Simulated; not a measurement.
Dispersion coefficients C6 (hartree bohr^6) between ground-configuration atoms and ions, from the Casimir-Polder integral (3/pi) of alpha_A(iw) alpha_B(iw). All-electron calculation, scalar-relativistic Kohn-Sham, LDA (Slater exchange, Perdew-Wang correlation), spin-polarised, spherical densities, finite nucleus; open shells are filled with parallel spins first (spin-orbit coupling, left out, can overturn this in heavy ions); Fermi nuclear charge, rms radius of each element as measured or else 0.836 A^(1/3) + 0.57 fm. Program: a radial shooting solver on a logarithmic mesh with Libxc functionals. Response by self-consistent Sternheimer equations with the Hartree and adiabatic LDA kernel, the relativistic mass of each level held fixed and spin-orbit coupling left out. For heavy and open-shell atoms this level of theory can miss by tens of per cent.

C6      Os+     Bh+     Cf+     Cu+     Tm+       B3+
Os+   218.2
Bh+   271.1   337.1
Cf+   302.9   374.3   438.5
Cu+   77.24   96.20   105.2   27.94
Tm+   289.7   356.6   431.1   98.92   431.9
B3+  0.4250  0.5368  0.5411  0.1780  0.4620  0.002835

Static polarisabilities (bohr^3): Os+ ([Xe] 4f14 5d6 6s1) 26.23, Bh+ ([Rn] 5f14 6d4 7s2) 31.20, Cf+ ([Rn] 5f10 7s1) 49.11, Cu+ ([Ar] 3d10) 8.170, Tm+ ([Xe] 4f13 6s1) 56.15, B3+ ([He]) 0.02092. The combination rule 2 Ca Cb / ((alpha_b/alpha_a) Ca + (alpha_a/alpha_b) Cb) gives 271.0 for Bh+-Os+, against 271.1 from the integral.

Timing: 6 timed runs behind this took 0.14 to 3.4 s of wall time each (median 2.4 s), on one thread (processor not recorded).
